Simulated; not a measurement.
Md III, configuration [Rn] 5f13.

Calculated with a radial shooting solver on a logarithmic mesh with Libxc functionals: Dirac Kohn-Sham, LDA (Slater exchange, VWN5 correlation), spin-unpolarised, spherical densities, finite nucleus; open shells are shared between the two j in proportion to 2j + 1; Fermi nuclear charge, rms radius 5.89 fm (estimated from 0.836 A^(1/3) + 0.57 fm).

Energy parts (eV):
part                       energy
total                  -973981.78
kinetic                1262087.12
electron-nucleus      -2578257.35
Hartree                 357271.15
exchange-correlation    -15082.70

Orbitals (lengths in bohr, moments of r in powers of bohr; r(90%) holds 90 % of the orbital's charge):
| orbital | occ. | eigenvalue (eV) | r(90%) |
|---|---|---|---|
| 1s1/2 | 2 | -145675.2 | 0.0221 |
| 2s1/2 | 2 | -28236.61 | 0.0777 |
| 2p1/2 | 2 | -27371.96 | 0.0666 |
| 2p3/2 | 4 | -21220.11 | 0.0819 |
| 3s1/2 | 2 | -7341.406 | 0.189 |
| 3p1/2 | 2 | -6933.743 | 0.181 |
| 3p3/2 | 4 | -5482.200 | 0.209 |
| 3d3/2 | 4 | -4837.285 | 0.186 |
| 3d5/2 | 6 | -4560.347 | 0.194 |
| 4s1/2 | 2 | -1975.263 | 0.394 |
| 4p1/2 | 2 | -1783.967 | 0.394 |
| 4p3/2 | 4 | -1387.921 | 0.448 |
| 4d3/2 | 4 | -1085.035 | 0.449 |
| 4d5/2 | 6 | -1015.114 | 0.465 |
| 4f5/2 | 6 | -615.5345 | 0.456 |
| 4f7/2 | 8 | -595.9895 | 0.463 |
| 5s1/2 | 2 | -466.1948 | 0.785 |
| 5p1/2 | 2 | -386.2381 | 0.813 |
| 5p3/2 | 4 | -282.1290 | 0.930 |
| 5d3/2 | 4 | -164.9856 | 1.04 |
| 5d5/2 | 6 | -149.6623 | 1.08 |
| 6s1/2 | 2 | -76.6707 | 1.76 |
| 6p1/2 | 2 | -52.8243 | 1.98 |
| 6p3/2 | 4 | -37.1001 | 2.41 |
| 5f5/2 | 5.57143 | -21.6080 | 1.71 |
| 5f7/2 | 7.42857 | -19.4496 | 1.79 |
| 7s1/2 | 0 | -16.0558 | 4.48 |
| 6d3/2 | 0 | -13.7535 | 3.84 |
| 6d5/2 | 0 | -12.9108 | 4.05 |

The highest occupied level is 5f7/2 at -19.450 eV. The electron density at the nucleus is 1.322e+07 e/bohr^3.

The run behind this took 0.23 s of wall time on one thread (processor not recorded).
